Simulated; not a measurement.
Compare A (`C/N=C1\N[SiH2]1`) with its isomer B (`N[SiH]1C=CN1`).

Isolated molecules relaxed with PBE0-D4/def2-TZVP; ΔE leaves out vibrations. CBS: MP2 limit from def2 TZ/QZ plus the TZ coupled-cluster correction, frozen cores. Functionals use def2-TZVPP. B3LYP here is the variant with VWN-RPA as its local correlation; programs differ in this. One conformer a species, not always the lowest.

(1) Which is lower in electronic energy at CCSD(T)/CBS, and by how much? (An estimate is asked.)

(2) Give E(B) − E(A) in kcal/mol with MP2/def2-TZVPP, PBE0-D4, CCSD/def2-TZVPP, PBE-D4, CCSD(T)/def2-TZVPP, B3LYP, r2SCAN-D4. (Best estimate.)

Largest T1 diagnostic: 0.014.

Answers

(1) The program gave: B, by 51.6 kcal/mol.

(2) Computed: MP2/def2-TZVPP -51.3, PBE0-D4 -47.9, CCSD/def2-TZVPP -50.7, PBE-D4 -43.9, CCSD(T)/def2-TZVPP -49.8, B3LYP -46.0, r2SCAN-D4 -47.4. None reverses the order clearly.

From PBE to PBE0 (25 % exact exchange), in def2-TZVPP and without D4, E(B) − E(A) moves by −4.1 kcal/mol. In def2-TZVPP, CCSD(T) changes the Hartree–Fock value by +2.2 kcal/mol (the triples alone add +0.9 kcal/mol) and MP2 changes it by +0.7 kcal/mol.

Wall-clock times of runs on species here (11 atoms): PBE-D4/def2-TZVPP single point (2 runs), 2.2 s each; PBE0-D4/def2-TZVP vibrational analysis, 2.2 min. They ran on 4 threads of Arm Neoverse V2 (where recorded). Some hosts were shared, and the program was a development build.
